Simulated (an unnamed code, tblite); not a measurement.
Spin states of cis-Ni(mmp)2 (C₁₀H₂₂NiO₄), formally d⁸, each relaxed with r2SCAN-D4/def2-SVP in the unnamed code. Electronic energies in the gas phase.

The 6-31G sets use Cartesian d functions. The xTB rows come from tblite. B3LYP takes the VWN-RPA correlation. Single mean-field runs in def2-TZVP are fitted with def2-universal-jkfit. The name describes the singlet; other states may take another shape.

Singlet geometry (C2 within 0.1 Å):

```xyz
37

Ni    0.067   -0.038    0.097
O     1.220   -1.404    0.340
C     0.775   -2.471   -0.437
C    -0.575   -3.015    0.064
C     1.839   -3.571   -0.403
C     0.638   -1.934   -1.868
O    -0.120   -0.701   -1.744
C     0.177    0.245   -2.764
H    -0.477   -3.269    1.130
H    -1.353   -2.237   -0.021
H    -0.905   -3.908   -0.494
H     1.939   -3.933    0.631
H     2.812   -3.159   -0.711
H     1.579   -4.423   -1.053
H     0.109   -2.595   -2.579
H     1.641   -1.684   -2.258
H    -0.415    1.147   -2.560
H    -0.094   -0.168   -3.751
H     1.250    0.504   -2.753
O     0.249    0.580    1.783
C     0.124    1.967    1.737
C     1.286    2.615    0.962
C     0.078    2.496    3.172
C    -1.212    2.256    1.039
O    -1.201    1.442   -0.164
C    -2.502    1.059   -0.594
H     2.234    2.282    1.409
H     1.278    2.279   -0.088
H     1.244    3.718    0.981
H     1.034    2.265    3.664
H    -0.721    1.987    3.732
H    -0.085    3.586    3.209
H    -1.379    3.309    0.743
H    -2.038    1.908    1.683
H    -2.382    0.421   -1.480
H    -3.092    1.955   -0.851
H    -3.020    0.489    0.197
```

Triplet geometry (C2 within 0.1 Å):

```xyz
37

Ni   -0.1309    0.0516   -0.3948
O    -1.2801   -1.0899   -1.2777
C    -1.1625   -2.4021   -0.8312
C     0.2189   -2.9729   -1.1964
C    -2.2740   -3.2545   -1.4479
C    -1.3386   -2.3863    0.6989
O    -0.4792   -1.3556    1.2152
C    -0.9148   -0.8310    2.4579
H     0.3752   -2.8566   -2.2793
H     1.0155   -2.4102   -0.6790
H     0.3203   -4.0388   -0.9304
H    -2.1410   -3.2824   -2.5397
H    -3.2518   -2.7930   -1.2408
H    -2.2725   -4.2891   -1.0652
H    -1.0872   -3.3466    1.1882
H    -2.3860   -2.1194    0.9328
H    -0.2572    0.0109    2.7138
H    -0.8616   -1.6013    3.2481
H    -1.9552   -0.4646    2.3852
O     0.3612    1.4518   -1.4905
C     0.6303    2.6116   -0.7711
C    -0.6523    3.1428   -0.1076
C     1.2264    3.6671   -1.7054
C     1.6723    2.2552    0.3059
O     1.2061    1.0696    0.9726
C     2.2484    0.3062    1.5558
H    -1.4249    3.2690   -0.8807
H    -1.0314    2.4157    0.6316
H    -0.4954    4.1069    0.4053
H     0.4783    3.9370   -2.4657
H     2.0996    3.2473   -2.2281
H     1.5300    4.5816   -1.1682
H     1.8318    3.0534    1.0556
H     2.6321    2.0232   -0.1920
H     1.8056   -0.6203    1.9458
H     2.7306    0.8655    2.3774
H     3.0141    0.0481    0.8013
```

Run but left out: HF/6-31G, BHLYP-D4/def2-TZVP (singlet: restricted singlet, unstable in another Hartree–Fock run and untested here).

Only these spin states were relaxed.

| level | triplet − singlet (kJ/mol) | lowest of these | remarks |
| --- | --- | --- | --- |
| GFN2-xTB | 114.4 | singlet | – |
| revPBE-D4/def2-TZVP | 23.1 | singlet | restricted SCF unstable in HF (singlet) |
| r2SCAN-D4/def2-TZVP | 9.2 | singlet | restricted SCF unstable in HF (singlet) |
| B3LYP-D4/6-31G | -6.0 | triplet | restricted SCF unstable in HF (singlet) |

Estimate the rows for GFN1-xTB, PBE-D4/def2-TZVP, r2SCANh-D4/def2-TZVP, PBE0-D4/def2-TZVP.


```json
{"level": "GFN1-xTB", "triplet − singlet (kJ/mol)": "92.0", "lowest of these": "singlet", "remarks": "–"}
{"level": "PBE-D4/def2-TZVP", "triplet − singlet (kJ/mol)": "28.5", "lowest of these": "singlet", "remarks": "restricted SCF unstable in HF (singlet)"}
{"level": "r2SCANh-D4/def2-TZVP", "triplet − singlet (kJ/mol)": "-9.4", "lowest of these": "triplet", "remarks": "restricted SCF unstable in HF (singlet)"}
{"level": "PBE0-D4/def2-TZVP", "triplet − singlet (kJ/mol)": "-11.3", "lowest of these": "triplet", "remarks": "restricted SCF unstable in HF (singlet)"}
```

The xTB methods have no term that favours high spin, so they put low spin too low.

How do the metal–ligand distances follow the spin state?


```json
{"state": "singlet", "donor atoms": "4", "mean metal–ligand distance (Å)": "1.885", "range (Å)": "1.80–1.97", "Mulliken spin on the metal (PBE0)": "0"}
{"state": "triplet", "donor atoms": "4", "mean metal–ligand distance (Å)": "2.006", "range (Å)": "1.84–2.17", "Mulliken spin on the metal (PBE0)": "1.65"}
```

⟨S²⟩ at PBE0-D4/def2-TZVP: singlet 0.00 (pure 0.00), triplet 2.01 (pure 2.00).

Timing (inputs of 37 atoms), wall time on 2 threads of AMD EPYC 7R13, plus one NVIDIA H100 GPU: revPBE-D4/def2-TZVP single point in the unnamed code (2 runs), 4.4 s each on one NVIDIA H100 GPU, with 2 threads; PBE0-D4/def2-TZVP single point in the unnamed code (2 runs), 3.9 to 6 s each on one NVIDIA H100 GPU, with 2 threads; B3LYP-D4/6-31G single point in the unnamed code (2 runs), 2.4 to 7.5 s each on one NVIDIA H100 GPU, with 2 threads; r2SCANh-D4/def2-TZVP single point in the unnamed code (2 runs), 3.9 to 9.6 s each on one NVIDIA H100 GPU, with 2 threads; r2SCAN-D4/def2-SVP relaxation in the unnamed code (2 runs), 29 to 31 s each on one NVIDIA H100 GPU, with 2 threads. The times give a sense of scale, and aren't a controlled comparison. The hosts and some GPUs were shared with other jobs. The unnamed code was a development build.
